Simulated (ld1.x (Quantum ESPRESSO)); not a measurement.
## u(r) = r·R(r): atom against pseudo-atom (neptunium (Np))

Columns: radius, all-electron u(r) and pseudo u(r) of the 6d shell (level -2.03 eV) of neptunium in the configuration [Xe] 4f14 5d10 5f4 6s2 6p6 6d1.5 7s1.5 7p0; PBE, scalar-relativistic, ultrasoft scheme, ld1.x (Quantum ESPRESSO) 7.5.

```json
{"r (bohr)": "0.128", "all-electron": "0.0596", "pseudo": "-0.0007"}
{"r (bohr)": "0.255", "all-electron": "-0.1624", "pseudo": "-0.0055"}
{"r (bohr)": "0.382", "all-electron": "-0.0417", "pseudo": "-0.0178"}
{"r (bohr)": "0.510", "all-electron": "0.1561", "pseudo": "-0.0404"}
{"r (bohr)": "0.638", "all-electron": "0.2520", "pseudo": "-0.0743"}
{"r (bohr)": "0.765", "all-electron": "0.2352", "pseudo": "-0.1187"}
{"r (bohr)": "0.893", "all-electron": "0.1464", "pseudo": "-0.1725"}
{"r (bohr)": "1.020", "all-electron": "0.0271", "pseudo": "-0.2321"}
{"r (bohr)": "1.148", "all-electron": "-0.0981", "pseudo": "-0.2947"}
{"r (bohr)": "1.275", "all-electron": "-0.2129", "pseudo": "-0.3556"}
{"r (bohr)": "1.402", "all-electron": "-0.3118", "pseudo": "-0.4120"}
{"r (bohr)": "1.530", "all-electron": "-0.3935", "pseudo": "-0.4616"}
{"r (bohr)": "1.658", "all-electron": "-0.4577", "pseudo": "-0.5024"}
{"r (bohr)": "1.785", "all-electron": "-0.5057", "pseudo": "-0.5336"}
{"r (bohr)": "1.912", "all-electron": "-0.5402", "pseudo": "-0.5562"}
{"r (bohr)": "2.040", "all-electron": "-0.5636", "pseudo": "-0.5714"}
{"r (bohr)": "2.168", "all-electron": "-0.5777", "pseudo": "-0.5805"}
{"r (bohr)": "2.295", "all-electron": "-0.5844", "pseudo": "-0.5848"}
{"r (bohr)": "2.422", "all-electron": "-0.5852", "pseudo": "-0.5852"}
{"r (bohr)": "2.550", "all-electron": "-0.5814", "pseudo": "-0.5814"}
{"r (bohr)": "2.678", "all-electron": "-0.5741", "pseudo": "-0.5741"}
{"r (bohr)": "2.805", "all-electron": "-0.5643", "pseudo": "-0.5643"}
{"r (bohr)": "2.932", "all-electron": "-0.5525", "pseudo": "-0.5525"}
{"r (bohr)": "3.060", "all-electron": "-0.5391", "pseudo": "-0.5391"}
{"r (bohr)": "3.188", "all-electron": "-0.5247", "pseudo": "-0.5247"}
{"r (bohr)": "3.315", "all-electron": "-0.5097", "pseudo": "-0.5097"}
```

How many radial nodes do the two functions have?

The all-electron 6d function has n − l − 1 = 3; the pseudo-wave has 0, since the states of the same l below it are removed with the core.

At about which radius was the pseudo-wave matched?

2.45 bohr. The columns agree to 0.0005 from 2.29 bohr on; several derivatives are matched, so the curves merge somewhat inside the radius.

Where does each function peak?

Outermost all-electron maximum near 2.42 bohr, pseudo maximum near 2.42 bohr (to the table’s step).

Is the pseudo-wave norm-conserving?

No, it belongs to an ultrasoft set: the norm inside the radius is not constrained, and the difference is carried by the augmentation charge.

The run behind this took 2.7 s of wall time on one thread (processor not recorded).
